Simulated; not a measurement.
Values are calculated unless marked as measured or tabulated.
The francium ion Fr+ inside a hard spherical wall (all orbitals vanish at R), configuration held at [Rn] and not refilled when levels cross. Level of theory: scalar-relativistic Kohn-Sham, r2SCAN, spin-polarised, spherical densities, finite nucleus; meta-GGA in the generalised Kohn-Sham scheme; Fermi nuclear charge, rms radius 5.6951 fm (a radial shooting solver on a logarithmic mesh with Libxc functionals). Eigenvalues in eV for spin up, with the zero of energy where the potential of the charges vanishes at infinity; a dash marks a level that is unbound or too diffuse for the functional's potential to be trusted. A positive occupied level is held by the wall or, in an anion where self-interaction has pushed it up, behind a barrier. The pressure on the wall is -dE/dV.

| R (bohr) | E (hartree) | kinetic (hartree) | e(5p) | e(5d) | e(6s) | e(6p) | e(7s, empty) | e(6d, empty) | pressure (GPa) |
|---|---|---|---|---|---|---|---|---|---|
| free | -24251.1698 | 27898.064 | -151.95 | -64.152 | -34.470 | -17.816 | - | - | 0 |
| 20 | -24251.1698 | 27898.064 | -151.95 | -64.152 | -34.470 | -17.816 | - | - | < 0.0001 |
| 10 | -24251.1698 | 27898.064 | -151.95 | -64.152 | -34.470 | -17.816 | -4.802 | -3.130 | < 0.0001 |
| 8 | -24251.1697 | 27898.066 | -151.95 | -64.146 | -34.464 | -17.811 | -4.399 | -2.898 | 0.00826 |
| 6 | -24251.1634 | 27898.135 | -151.73 | -63.938 | -34.294 | -17.639 | -2.190 | -1.811 | 0.836 |
| 3 | -24248.8917 | 27910.065 | -136.31 | -49.430 | -21.040 | -0.222 | 60.665 | 29.896 | 1210 |
| 2 | -24230.0456 | 27985.825 | -92.793 | -7.246 | 43.293 | 84.110 | 272.85 | 146.14 | 31100 |

Timing: 7 timed runs behind this took 0.18 to 0.21 s of wall time each (median 0.2 s), on one thread (processor not recorded).
